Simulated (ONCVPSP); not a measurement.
## PBE ONCV dataset for einsteinium (Es), scalar-relativistic all-electron reference.

| Property | Result |
| --- | --- |
| Element | einsteinium |
| Generator | ONCVPSP 4.0.1 |
| Type | optimised norm-conserving Vanderbilt (ONCV) |
| Functional | PBE |
| Relativity | scalar-relativistic |
| Frozen core | [Xe] 4f14 5d10 |
| Valence charge | 21 |
| Reference configuration | 5f11 6s2 6p6 7s1 (charge +1) |
| Partial waves | 6s+7s: rc 2.35 bohr, ncon 4, nbas 9, qcut 5.8 1/bohr, 2 projectors; 6p: rc 2.35 bohr, ncon 5, nbas 8, qcut 6.6 1/bohr, 2 projectors, debl 2.6 Ha; d scattering state at 0.04 Ha: rc 1.95 bohr, ncon 4, nbas 7, qcut 4.7 1/bohr, 1 projector; 5f: rc 0.95 bohr, ncon 4, nbas 8, qcut 10.3 1/bohr, local |
| Local potential | the f channel |
| Core correction | none |

In the d channel the program set the typed energies aside and used 0.050 Ha.

Poles of the logarithmic derivatives, all-electron (AE) and pseudo (PS). Narrow ghost or core levels that the grid stepped over were put in at their known energies. s: poles at -2.3, 2.4 (AE) and -2.3, -1.9, 2.4 (PS) Ha. p: poles at -0.8, 4.0 (AE) and -0.8, -0.2, 4.0 (PS) Ha. d: poles at 2.1 (AE) and -1.4, 2.1 (PS) Ha. f: poles at no energy (AE) and no energy (PS) Ha. Test radii: s 2.38, p 2.38, d 1.98, f 0.97 bohr.

* Cutoffs needed: 274 Ha and 313 Ha (the cutoffs (Ha) at which the residual kinetic energy of the hardest occupied pseudo-wave falls to 1 and 0.1 mHa per electron)
* Ghost test: ghosts flagged at negative energy: s at -51.9 eV, d at -39.0 eV, p at -4.8 eV; no localised positive-energy state flagged; a true bound ghost makes a file unfit for plane-wave use
* Largest excitation error: +56 meV (all-electron minus pseudo) for 5f10 6s2 6p6 7s0, out of 4 test configurations

The ONCVPSP run behind this took 5.5 s of wall time on one thread (processor not recorded).
